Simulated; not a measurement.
Md36+, 65 electrons, occupied as [Xe] 4f9 6s2 (not the ground configuration). All-electron calculation, Dirac Kohn-Sham, LDA (Slater exchange, Perdew-Wang correlation), spin-unpolarised, spherical densities, point nucleus; open shells fill j = l - 1/2 first. Program: a radial shooting solver on a logarithmic mesh with Libxc functionals.

Unscreened Slater integrals over Kohn-Sham orbitals (hartree). Large and small components are both included.

integral            value
F0(6s1/2,6s1/2)    1.0764
F0(6s1/2,5p3/2)    1.2341
G1(6s1/2,5p3/2)   0.14958
F0(6s1/2,5p1/2)    1.2648
G1(6s1/2,5p1/2)   0.12651
F0(6s1/2,5s1/2)    1.2679
G0(6s1/2,5s1/2)  0.093232
F0(5p3/2,5p3/2)    1.5893
F2(5p3/2,5p3/2)   0.84701
F0(5p3/2,5p1/2)    1.6631
G2(5p3/2,5p1/2)   0.81082
F0(5p3/2,5s1/2)    1.6712
G1(5p3/2,5s1/2)    1.0465
F0(5p1/2,5p1/2)    1.7562
F0(5p1/2,5s1/2)    1.7661
G1(5p1/2,5s1/2)    1.2090
F0(5s1/2,5s1/2)    1.7765

The calculation behind this needed 0.15 s (wall time) on one thread of Arm Neoverse V1. The host was shared with other jobs.
